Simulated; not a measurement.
Reactions of `NCC[SiH2]N`.

Program: an electronic-structure code. Geometries: PBE0-D4/def2-TZVP. ΔE: electronic, gas phase. CCSD(T)/CBS adds triple-zeta CCSD(T) − MP2 to the extrapolated MP2 energy (def2 sets, frozen cores). This one scheme is used for every species. For Ge outer-core shells are correlated without core-valence functions, which leaves a few kJ/mol of doubt a bond. Scalar relativity is left out up to krypton. Each species was taken in one conformer, which may not be the lowest.

(1) Order these by ΔE at CCSD(T)/CBS, lowest first. (Best estimate.)
A. `NCC[SiH2]N` + `OBF` → `N[SiH2]OBF` + `CCN`
B. `NCC[SiH2]N` + `ClCCl` → `N[SiH2]C(Cl)Cl` + `CCN`
C. `NCC[SiH2]N` + GeH₄ → `N[SiH2][CH2][GeH3]` + CH₃NH₂

Largest T1 diagnostic: 0.013, for `OBF`.

Answers

(1) A (-114.7 kJ/mol), C (-36.2 kJ/mol), B (-11.6 kJ/mol).

Wall-clock times of runs on species here: PBE0-D4/def2-TZVP vibrational analysis (5 runs), 12 to 47 s each. They ran on 2 to 4 threads of Arm Neoverse N1 (where recorded). Some shared hosts; development build.
